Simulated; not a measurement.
Reaction (formal exchange of groups at a B–O bond): `CSBO` + `NC(O)O[SiH3]` → `CSBO[SiH3]` + `NC(O)O`

Gas-phase electronic energies from the program, PBE0-D4/def2-TZVP geometries. CCSD(T)/CBS is the MP2 limit (def2-TZVPP, def2-QZVPP) plus CCSD(T) − MP2 in def2-TZVPP, frozen cores. Functionals use def2-TZVPP. Each species was taken in one conformer, which may not be the lowest.

`CSBO`:

Cartesian coordinates in Å:
```
C -0.096 0.242 -1.620
S 0.535 -0.970 -0.433
B 0.098 -0.227 1.138
O 0.435 -0.893 2.270
H -0.557 1.077 -1.095
H 0.727 0.609 -2.232
H -0.835 -0.235 -2.262
H -0.474 0.829 1.165
H 0.168 -0.433 3.068
```

`NC(O)O[SiH3]`:

```xyz
12

N     0.731   -1.365    1.316
C     0.364   -0.140    0.695
O    -0.924    0.232    1.098
O     0.332   -0.223   -0.699
Si   -0.469    0.871   -1.651
H     0.168   -2.119    0.938
H     1.706   -1.576    1.149
H     1.099    0.626    0.986
H    -0.967    0.126    2.053
H    -0.171    2.260   -1.210
H     0.068    0.647   -3.015
H    -1.937    0.660   -1.660
```

`CSBO[SiH3]`:

```xyz
12

C     1.752    0.643   -1.805
S     0.147    0.175   -1.116
B     0.494    0.038    0.644
O    -0.476   -0.305    1.520
Si   -2.085   -0.673    1.403
H     2.483    0.742   -1.003
H     2.081   -0.123   -2.506
H     1.654    1.593   -2.329
H     1.604    0.254    1.042
H    -2.275   -1.834    0.499
H    -2.546   -1.007    2.770
H    -2.833    0.498    0.881
```

`NC(O)O`:

Cartesian coordinates in Å:
```
N -1.168 -0.086 0.067
C 0.261 -0.152 0.110
O 0.671 1.115 0.536
O 0.759 -0.486 -1.144
H -1.529 0.367 0.897
H -1.567 -1.012 -0.008
H 0.670 -0.925 0.780
H 1.632 1.118 0.535
H 0.271 0.062 -1.773
```

```tsv
level	ΔE (kJ/mol)
r2SCAN-D4	-4.6
HF/def2-TZVPP	-6.6
SCS-MP2/def2-TZVPP	-5.4
CCSD/CBS(def2)	-6.7
```

(1) What does CCSD(T)/CBS give? (Best estimate.)

Largest T1 diagnostic among the species: 0.013.

Answers

(1) The program gave: -6.8 kJ/mol. The listed levels differ from it by 2.2, 0.2, 1.4, 0.1 kJ/mol.

CCSD(T)/CBS has its own doubt, a few kJ/mol and more with outer-core shells, so smaller differences from it don't rank the levels.

Wall-clock times of runs on species here (9 to 12 atoms): PBE0-D4/def2-TZVPP single point (4 runs), 2.2 to 3.4 s each; r2SCAN-D4/def2-TZVPP single point (4 runs), 4 to 5.5 s each; MP2/def2-QZVPP single point (4 runs), 16 to 25 s each; PBE0-D4/def2-TZVP relaxation (4 runs), 20 to 72 s each; PBE0-D4/def2-TZVP vibrational analysis (3 runs), 80 s to 2.8 min each; CCSD(T)/def2-TZVPP single point (4 runs), 57 s to 3 min each. They ran on 2 to 4 threads of Arm Neoverse V1 or Arm Neoverse V2. The hosts were shared with other jobs. The program was a development build.
